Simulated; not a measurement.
C2H2Cl2, charge +1, doublet, geometry from GFN2-xTB (a state made from the parent by changing its charge; the spin is typed, not shown lowest). Base run: HF/3-21G.

Input for the program:
Input:
```yaml
crystal:
  periodic: [false, false, false]
  atoms:
    - {symbol: Cl, position_ang: [2.07534641, 0.35490021, 0.01824010]}
    - {symbol: C, position_ang: [0.58309707, -0.36698332, -0.00102571]}
    - {symbol: C, position_ang: [-0.58309707, 0.36698332, 0.00102571]}
    - {symbol: Cl, position_ang: [-2.07534641, -0.35490021, -0.01824010]}
    - {symbol: H, position_ang: [0.55808438, -1.45509337, -0.01552916]}
    - {symbol: H, position_ang: [-0.55808438, 1.45509337, 0.01552916]}
basis:
  gaussian:
    orbitals: 3-21G.json
hamiltonian:
  xc: hf
total_charge: 1
magnetization: {spin_polarized: true, initial_magnetization: 1}
```
The basis file holds 3-21G in the JSON format of the Basis Set Exchange.

The bond that is stretched is that between atoms 6 and 3. A test that says stable can miss a lower solution.

Each row names what was changed in the base input (with any setting that the change needs).

```json
[
 {"change": "base", "ΔE vs base (eV)": "0.00", "<S^2>": "0.755", "stability test says": "minimum"},
 {"change": "spin_polarized = on; lower_state_search = off", "ΔE vs base (eV)": "0.00", "<S^2>": "0.755", "stability test says": "undecided (no full test)"},
 {"change": "spin_polarized = on; lower_state_search = standard", "ΔE vs base (eV)": "0.00", "<S^2>": "0.755", "stability test says": "minimum"},
 {"change": "bond × 1.25", "ΔE vs base (eV)": "0.96", "<S^2>": "0.757", "stability test says": "minimum"},
 {"change": "spin_polarized = on; lower_state_search = off; bond × 1.25", "ΔE vs base (eV)": "0.96", "<S^2>": "0.757", "stability test says": "undecided (no full test)"},
 {"change": "spin_polarized = on; lower_state_search = standard; bond × 1.25", "ΔE vs base (eV)": "0.96", "<S^2>": "0.757", "stability test says": "minimum"},
 {"change": "bond × 1.5", "ΔE vs base (eV)": "2.44", "<S^2>": "0.816", "stability test says": "minimum"},
 {"change": "spin_polarized = on; lower_state_search = off; bond × 1.5", "ΔE vs base (eV)": "2.44", "<S^2>": "0.816", "stability test says": "undecided (no full test)"},
 {"change": "spin_polarized = on; lower_state_search = standard; bond × 1.5", "ΔE vs base (eV)": "2.44", "<S^2>": "0.816", "stability test says": "minimum"},
 {"change": "bond × 1.8", "ΔE vs base (eV)": "3.58", "<S^2>": "1.349", "stability test says": "minimum"},
 {"change": "spin_polarized = on; lower_state_search = off; bond × 1.8", "ΔE vs base (eV)": "3.58", "<S^2>": "1.349", "stability test says": "undecided (no full test)"},
 {"change": "spin_polarized = on; lower_state_search = standard; bond × 1.8", "ΔE vs base (eV)": "3.58", "<S^2>": "1.349", "stability test says": "minimum"},
 {"change": "bond × 2.2", "ΔE vs base (eV)": "4.08", "<S^2>": "1.650", "stability test says": "minimum"},
 {"change": "spin_polarized = on; lower_state_search = off; bond × 2.2", "ΔE vs base (eV)": "4.95", "<S^2>": "1.768", "stability test says": "undecided (no full test)"},
 {"change": "spin_polarized = on; lower_state_search = standard; bond × 2.2", "ΔE vs base (eV)": "4.08", "<S^2>": "1.650", "stability test says": "minimum"},
 {"change": "bond × 3.0", "ΔE vs base (eV)": "4.24", "<S^2>": "1.758", "stability test says": "minimum"},
 {"change": "spin_polarized = on; lower_state_search = off; bond × 3.0", "ΔE vs base (eV)": "4.24", "<S^2>": "1.758", "stability test says": "undecided (no full test)"},
 {"change": "spin_polarized = on; lower_state_search = standard; bond × 3.0", "ΔE vs base (eV)": "4.24", "<S^2>": "1.758", "stability test says": "minimum"}
]
```

On stretching, the SCF can end on different states; <S^2> shows the spin contamination of each.
